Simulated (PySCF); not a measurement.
# Bond energies at MP2/def2-SVP beside a composite method

PySCF, lowest determinants of a PBE0 search. The composite is CCSD(T) extrapolated to the basis-set limit from two correlation-consistent sets, with core-valence (CV) and scalar-relativistic (SR) terms as its label shows; it has no spin–orbit coupling and nothing beyond (T).

| species | state (unpaired electrons) | De MP2 (eV) | De composite (eV) | composite | dissociates to |
| --- | --- | --- | --- | --- | --- |
| HgC | triplet (π ↑↑) | 0.31 | 0.54 | CCSD(T)/CBS(DT) | Hg + C |
| SrBr | doublet (σ ↑) | 3.64 | 3.70 | CCSD(T)/CBS(DT) | Sr + Br |
| KCl | singlet (closed shell) | 3.75 | 4.33 | CCSD(T)/CBS(DT)+CV | K + Cl |
| AtCl | singlet (closed shell) | 1.73 | 2.36 | CCSD(T)/CBS(TQ)+CV | At + Cl |
| BeCl | doublet (σ ↑) | 3.90 | 4.00 | CCSD(T)/CBS(TQ)+CV+SR | Be + Cl |
| SH⁺ | triplet (π ↑↑) | 3.16 | 3.73 | CCSD(T)/CBS(TQ)+CV+SR | H + S⁺ |
| SnS | singlet (closed shell) | 4.51 | 5.05 | CCSD(T)/CBS(DT)+CV | Sn + S |
| P₂⁺ | doublet (π ↑) | 4.02 | 5.02 | CCSD(T)/CBS(TQ)+CV+SR | P⁺ + P |

Problem. Does MP2 bind more or less than the composite, by how much on average, and where is the difference largest?

Solution. MP2/def2-SVP binds less on average, method and basis taken together: the mean signed difference is -0.46 eV and the mean absolute one 0.46 eV; it is largest for P₂⁺ (-1.00 eV).

The molecules are drawn from runs that passed checks on state, spin purity and fit, so the hardest cases are missing and the errors look smaller than over all diatomics.

Correlated steps freeze the inner cores (1 to 28 orbitals); shallow outer-core shells are correlated. UHF and ROHF references stand side by side, which adds small steps between rows. Weak bonds: HgC. Basis-set superposition, not corrected here, can be much of De in a small basis, most of all at correlated wavefunction levels. Spin–orbit coupling is left out, which matters for elements this heavy, above all for dissociation energies. For an ion De counts to the pair picked by the measured ionisation energies or electron affinities, which need not be the lowest pair at this level. Where the molecule has an RHF reference, its open-shell atoms are computed with UHF. The CCSD T1 diagnostic is raised in SnS, a sign that a single reference may not be enough there. States were picked by a PBE0 search and need not be the measured ground states.
